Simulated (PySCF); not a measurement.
Structure with atom numbers: `[SiH3:1][O:2][SiH2:3][O:4][SiH2:5][n:6]1[cH:7][cH:8][n:9][cH:10]1`. Each H is labelled by its parent atom.

[PySCF: geometry from PBE0-D3(BJ)/def2-SVP; shieldings: GIAO KT3/pcSseg-1; single conformer; in vacuum; no relativistic terms; rapidly exchanging positions averaged]

Problem. Predict the 2D correlation tables (HSQC, COSY, HMBC).

Solution. 

HSQC (one-bond C–H):
| δH | δC |
| --- | --- |
| 7.33 (H(C10)) | 130.9 (C10) |
| 7.28 (H(C8)) | 128.5 (C8) |
| 7.05 (H(C7)) | 113.1 (C7) |

COSY cross peaks (H two or three bonds apart, from the bond graph; peaks can be absent where the dihedral angle is near 90°):
| δH | δH |
| --- | --- |
| 7.28 (H(C8)) | 7.05 (H(C7)) |

HMBC (two and three bonds, from the bond graph):
| δH | δC |
| --- | --- |
| 7.33 (H(C10)) | 128.5 (C8), 113.1 (C7) |
| 7.28 (H(C8)) | 130.9 (C10), 113.1 (C7) |
| 7.05 (H(C7)) | 130.9 (C10), 128.5 (C8) |
| 5.39 (H(Si5)) | 130.9 (C10), 113.1 (C7) |

Chemical shifts δ = σref − σ; $^{1}$H (31.32 ppm), $^{13}$C (182.31 ppm) against TMS, all at this level.

Short H···H contacts in this conformer between protons four or more bonds apart (candidates for NOE cross peaks, intensity ∝ r⁻⁶): H(Si5)···H(C10) 2.69 Å.

Shifts are as computed, not scaled to solution data. Of 1211 compounds with measured shifts, 218 miss one by over three times the rms of a fit or turn the order of signals round; such compounds aren't used in these exercises.

Cost: the KT3/pcSseg-1 NMR shielding run behind this (20 atoms in its input) took 80 s of wall time on one thread (processor not recorded).
